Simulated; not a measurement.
Values are calculated unless marked as measured or tabulated.
Species: Bk+. Configuration: [Rn] 5f8.5 7s1.5 (fractional occupations, a model configuration). Level of theory: scalar-relativistic Kohn-Sham, PBE, spin-polarised, spherical densities, point nucleus; open shells are filled with parallel spins first (spin-orbit coupling, left out, can overturn this in heavy ions) (a radial shooting solver on a logarithmic mesh with Libxc functionals).

Unscreened Slater integrals over Kohn-Sham orbitals (eV). They are taken over the spin-up orbitals.

integral,value
"F0(7s,7s)",7.0338
"F0(7s,5f)",8.8779
"G3(7s,5f)",0.52184
"F0(7s,6p)",8.5958
"G1(7s,6p)",0.89415
"F0(5f,5f)",20.922
"F2(5f,5f)",10.290
"F4(5f,5f)",6.6848
"F6(5f,5f)",4.8959
"F0(5f,6p)",16.706
"F2(5f,6p)",7.3770
"G2(5f,6p)",4.9101
"G4(5f,6p)",3.6036
"F0(6p,6p)",14.832
"F2(6p,6p)",8.0895

Derived for the open shells (J is the average intra-shell exchange parameter used in DFT+U). 5f: F4/F2 = 0.650, F6/F2 = 0.476, J = (286 F2 + 195 F4 + 250 F6)/6435 = 0.8501 eV.

The run behind this took 0.39 s (wall time) on one thread (processor not recorded).
